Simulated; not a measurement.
The numbers below are computed, except where a source is named.
Cf93+, configuration [He] 2s2 2p1. Code: a radial shooting solver on a logarithmic mesh with Libxc functionals. Model: scalar-relativistic Kohn-Sham, r2SCAN, spin-polarised, spherical densities, finite nucleus; open shells are filled with parallel spins first (spin-orbit coupling, left out, can overturn this in heavy ions); meta-GGA in the generalised Kohn-Sham scheme; Fermi nuclear charge, rms radius 5.84 fm (estimated from 0.836 A^(1/3) + 0.57 fm).

Radial electron density D(r) = 4 pi r^2 rho(r):

```
   r/bohr * D(r) (the largest magnitude, 136, reaches the edge; | marks zero)
0.0005648 |     *
0.0006167 |      *
0.0006788 |       *
0.0007413 |       *
 0.000816 |        *
 0.000891 |          *
0.0009808 |           *
 0.001071 |            *
 0.001179 |              *
 0.001298 |                *
 0.001417 |                 *
  0.00156 |                   *
 0.001703 |                     *
 0.001875 |                        *
 0.002048 |                          *
 0.002254 |                             *
 0.002461 |                               *
 0.002709 |                                  *
 0.002982 |                                     *
 0.003256 |                                        *
 0.003585 |                                          *
 0.003914 |                                             *
 0.004309 |                                               *
 0.004705 |                                                 *
 0.005179 |                                                   *
 0.005656 |                                                     *
 0.006225 |                                                      *
 0.006853 |                                                      *
 0.007483 |                                                      *
 0.008237 |                                                     *
 0.008995 |                                                   *
 0.009901 |                                                *
  0.01081 |                                              *
   0.0119 |                                          *
    0.013 |                                      *
  0.01431 |                                  *
  0.01575 |                               *
   0.0172 |                           *
  0.01893 |                        *
  0.02067 |                       *
  0.02275 |                     *
  0.02484 |                     *
  0.02735 |                      *
  0.02986 |                      *
  0.03287 |                        *
  0.03618 |                         *
  0.03951 |                         *
  0.04349 |                        *
   0.0475 |                       *
  0.05228 |                     *
  0.05709 |                  *
  0.06284 |              *
  0.06862 |           *
  0.07554 |        *
  0.08315 |     *
   0.0908 |   *
  0.09995 | *
   0.1091 |*
   0.1201 |*
   0.1312 *
   0.1444 *
   0.1577 *
   0.1736 *
```

D(r) has 2 maxima, at r = 0.00685, 0.0395 bohr, and minima at 0.0246 bohr, inside which lie 2.14 electrons.

Timing: the run behind this took 0.06 s of wall time on one thread (processor not recorded).
